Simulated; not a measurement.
O2Zr, triplet, geometry from GFN2-xTB (such geometries of metal compounds can be far from the true shape) (the multiplicity is a formal guess) (core potentials on Zr).

Input for the program:
Input:
```yaml
crystal:
  periodic: [false, false, false]
  atoms:
    - {symbol: Zr, position_ang: [-0.10578880, -0.11720182, -0.15197542]}
    - {symbol: O, position_ang: [1.51024709, 0.52381597, -0.66523424]}
    - {symbol: O, position_ang: [-0.98130307, 0.06219313, 1.42511134]}
basis:
  gaussian:
    orbitals: def2-QZVP.json
hamiltonian:
  xc: {name: SVWN5}
magnetization: {spin_polarized: true, initial_magnetization: 2}
```
The basis file holds def2-QZVP in the JSON format of the Basis Set Exchange.

Problem. What does this run give for the total energy, <S^2>, number of basis functions?

Solution. 
The total energy is -196.397327 Ha and the <S^2> is 2.004. The number of basis functions is 186.
